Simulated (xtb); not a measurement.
Input for xtb:
```
$ xtb mol.xyz --gfn 2 --etemp 1000 --json

# file mol.xyz
9

F      2.21885290     0.19334445    -1.14768293
Si     1.49242503     0.32186169     0.23964350
F      2.33834457    -0.41456129     1.33748724
F      1.39842636     1.84874384     0.60070824
O      0.05739792    -0.36176336     0.18858272
Si    -1.48267425    -0.38331814    -0.20760702
F     -1.71986274     0.17718168    -1.65679789
F     -2.32640504     0.48452724     0.79431689
F     -1.97554429    -1.87206957    -0.14549515
```

**Question.** What does this run give for the dipole moment, total energy (a free energy at this electronic temperature), partial charges in atom order, HOMO-LUMO gap?

**Answer.** 
The dipole moment is 0.12 D. The total energy (a free energy at this electronic temperature) comes out as -36.398053 Ha, the partial charges in atom order is F1 -0.20, Si2 0.77, F3 -0.20, F4 -0.20, O5 -0.35, Si6 0.77, F7 -0.20, F8 -0.20, F9 -0.20 and the HOMO-LUMO gap is 9.96 eV.
